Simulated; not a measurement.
Reaction (formal exchange of groups at a Ga–O bond): `FC(F)[O][GaH2]` + `CNBO` → `OB[NH][GaH2]` + `COC(F)F`

Isolated molecules relaxed with PBE0-D4/def2-TZVP; ΔE leaves out vibrations. CCSD(T)/CBS adds triple-zeta CCSD(T) − MP2 to the extrapolated MP2 energy (def2 sets, frozen cores). DFT in def2-TZVPP. HSE06 is defined as in plane-wave codes. For Ga outer-core shells are correlated without core-valence functions, which leaves a few kJ/mol of doubt a bond. Scalar relativity is left out up to krypton. One conformer a species, not always the lowest. Close contacts that the SMILES don't draw, and that count in the energies: Ga···F 2.23 Å in `FC(F)[O][GaH2]`; Ga···O 2.21 Å in `OB[NH][GaH2]`.

```tsv
level	ΔE (kJ/mol)	difference from CCSD(T)/CBS
BLYP-D4	66.7	15.1
CAM-B3LYP-D4	57.4	5.8
PBE-QIDH	52.5	0.9
revPBE	68.1	16.5
PBE0	57.4	5.8
HSE06	57.3	5.7
CCSD(T)/def2-SVP	57.6	6.0
HF/def2-TZVPP	49.7	-1.9
CCSD/def2-TZVPP	49.9	-1.7
MP2/def2-QZVPP	54.3	2.7
CCSD(T)/CBS	51.6	0
```

Largest T1 diagnostic among the species: 0.014.

Leaving LDA and LC-ωPBE aside and taking each functional with its dispersion term where it has one, the values spread over 14.2 kJ/mol, from PBE-QIDH to BLYP-D4. LDA lies −10.6 kJ/mol from PBE without D4. From r2SCAN to r2SCAN0 (25 % exact exchange), in def2-TZVPP and without D4, ΔE moves by −5.3 kJ/mol.

CCSD(T)/CBS has its own doubt, a few kJ/mol and more with outer-core shells, so smaller differences from it don't rank the levels.

Wall times of runs on species here (8 to 10 atoms): BLYP-D4/def2-TZVPP single point (4 runs), 0.9 to 3 s each on 2 to 4 threads; PBE0-D4/def2-TZVP vibrational analysis (4 runs), 44 s to 2.4 min each on 2 to 4 threads, plus one NVIDIA H100 GPU for one of the runs. They ran on various AMD EPYC and Arm Neoverse processors. The hosts and some GPUs were shared, so the times are rough. The program was a development build.
